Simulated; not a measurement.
Job for the program: R-wB97M-V/def2-TZVPP on BH5S (SMILES B.S), atoms moved off the minimum.

Input:
```yaml
crystal:
  periodic: [false, false, false]
  atoms:
    - {symbol: B, position_ang: [-1.22901976, -0.66740713, -0.06441861]}
    - {symbol: H, position_ang: [-1.24703128, -1.19654789, 1.02752268]}
    - {symbol: H, position_ang: [-1.99011107, 0.28598759, -0.15956277]}
    - {symbol: H, position_ang: [-1.09444559, -1.41304274, -1.00760424]}
    - {symbol: S, position_ang: [0.44944840, 0.31472158, 0.09802191]}
    - {symbol: H, position_ang: [1.41005893, -0.65208344, -0.06193949]}
    - {symbol: H, position_ang: [0.71919456, 0.70264737, -1.13075063]}
basis:
  gaussian:
    orbitals: def2-TZVPP
hamiltonian:
  xc: {name: wB97M-V}
scf: {lower_state_search: off}
output: {forces: true}
```

The head of its log:

```
WARN dft: RAYON_NUM_THREADS=2 ignored (pool sized by the plan → 2); use --threads N
Functional definition: wB97M-V
these checks for a lower state are left out or cut short: stability, starts, cluster_reference, orbital_swaps, neighbouring_geometries, increment
integrals: 0.06 GiB planned
755 factors; their error is unknown
integrals: 0.10 GiB planned
196 factors; integrals over basis functions are off by at most 1.8e-5 eV
mean field: 0.60 GiB planned
mean field evaluation 1: about -11589.6618 eV, gradient 2.3e1 eV
mean field evaluation 2: about -11590.9815 eV, gradient 1.4e1 eV
```

Task: Predict the final total energy.

Result: -425.9807 hartree.
